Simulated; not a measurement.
A set of 12 reactions (ligand exchange), with CCSD(T)/CBS values in kJ/mol:

```
                                                                      reaction      ΔE
 `[OH][Hf]([Cl])([Cl])[Cl]` + `CC(C)N` → `CC(C)[NH][Hf]([Cl])([Cl])[Cl]` + H₂O    50.9
`N[C](=O)[GeH2][Cl]` + `N[Si](F)(F)Cl` → `F[Si](F)(Cl)[NH][GeH2][Cl]` + `NC=O`   -33.7
                               `BOB1CO1` + `OB[SiH3]` → `BOB[SiH3]` + `OB1CO1`    10.2
                                   `C[SiH](O)BO` + CH₃SH → `CSBO` + `C[SiH2]O`  -106.1
                  `[SiH3][O][GaH][Br]` + `NBS` → `[SiH3]NBS` + `[OH][GaH][Br]`    55.0
                          `OB([SiH3])N[SiH3]` + HCl → `[SiH3]Cl` + `OBN[SiH3]`  -115.0
                                      `FBB(F)F` + `C[SeH]` → `C[Se]BF` + `FBF`  -115.3
                             `C=C[SiH2][AlH2]` + H–F → `F[SiH2][AlH2]` + `C=C`  -116.1
                                 `[CH3][SnH2][F]` + H–F → `[F][SnH2][F]` + CH₄   -69.8
                           `F[SiH](F)F` + `CC(=O)O` → `CC(=O)O[SiH](F)F` + H–F    54.6
                `C[SiH](O)[SiH3]` + `C=C(O)Cl` → `C=C(Cl)O[SiH3]` + `C[SiH2]O`   -93.9
 `[CH3][AlH][NH][AlH2]` + `C[SiH2]N` → `[CH3][AlH][NH][SiH2]C` + `[NH2][AlH2]`   -11.0
```

Computed with an electronic-structure code on PBE0-D4/def2-TZVP structures; ΔE is electronic, products minus reactants. CCSD(T)/CBS is the MP2 limit (def2-TZVPP, def2-QZVPP) plus CCSD(T) − MP2 in def2-TZVPP, frozen cores. This one scheme is used for every species. Functionals use def2-TZVPP. Elements past krypton have def2 core potentials. For Br, Ga, Ge, Hf, Se, Sn outer-core shells are correlated without core-valence functions, which leaves a few kJ/mol of doubt a bond. Scalar relativity is left out up to krypton. Each species was taken in one conformer, which may not be the lowest.

Question: Give the mean, mean absolute and largest difference (level minus CCSD(T)/CBS, kJ/mol) for: PBE0-D4, ωB97X-V, B2PLYP, PBE, r2SCAN, PBE0, HF/def2-TZVPP, MP2/def2-TZVPP, CCSD/def2-TZVPP, CCSD(T)/def2-TZVPP, MP2/def2-QZVPP, HF/CBS(def2), MP2/CBS(def2), CCSD/CBS(def2). (An estimate is asked.)

Answer: Computed: 
```csv
level,mean,mean absolute,largest
PBE0-D4,4.0,4.6,18.7
ωB97X-V,1.4,4.4,-12.0
B2PLYP,-0.2,5.4,13.3
PBE,6.2,9.0,25.1
r2SCAN,1.0,5.8,-15.5
PBE0,4.7,5.9,19.0
HF/def2-TZVPP,-3.0,15.1,32.2
MP2/def2-TZVPP,-2.6,4.4,-8.8
CCSD/def2-TZVPP,0.7,2.5,4.7
CCSD(T)/def2-TZVPP,0.7,1.3,4.6
MP2/def2-QZVPP,-3.2,4.3,-9.2
HF/CBS(def2),-3.7,16.2,-32.5
MP2/CBS(def2),-3.3,4.4,-10.0
CCSD/CBS(def2),0.0,2.4,5.3
```

The largest T1 diagnostic in the set is 0.016, for `NC=O` (customary mark 0.02).

CCSD(T)/CBS is a level of theory with its own doubt, and the functionals carry their triple-zeta basis error, so these figures describe this set and don't rank the functionals.

Wall times of runs on species here (2 to 16 atoms): PBE0-D4/def2-TZVPP single point (45 runs), 0.15 to 10 s each on 2 to 5 threads, plus one NVIDIA H100 GPU for 3 of the runs; CCSD(T)/def2-QZVPP single point (11 runs), 0.75 to 77 s each on 2 to 4 threads, plus one NVIDIA H100 GPU for 3 of the runs; PBE0-D4/def2-TZVP relaxation (45 runs), 0.65 s to 3.1 min each on 2 to 5 threads, plus one NVIDIA H100 GPU for 3 of the runs; PBE0-D4/def2-TZVP vibrational analysis (40 runs), 0.8 s to 3.8 min each on 2 to 5 threads, plus one NVIDIA H100 GPU for 2 of the runs. They ran on various AMD EPYC, Arm Neoverse and Intel Xeon processors (where recorded). Some hosts and some GPUs were shared, and the program was a development build.
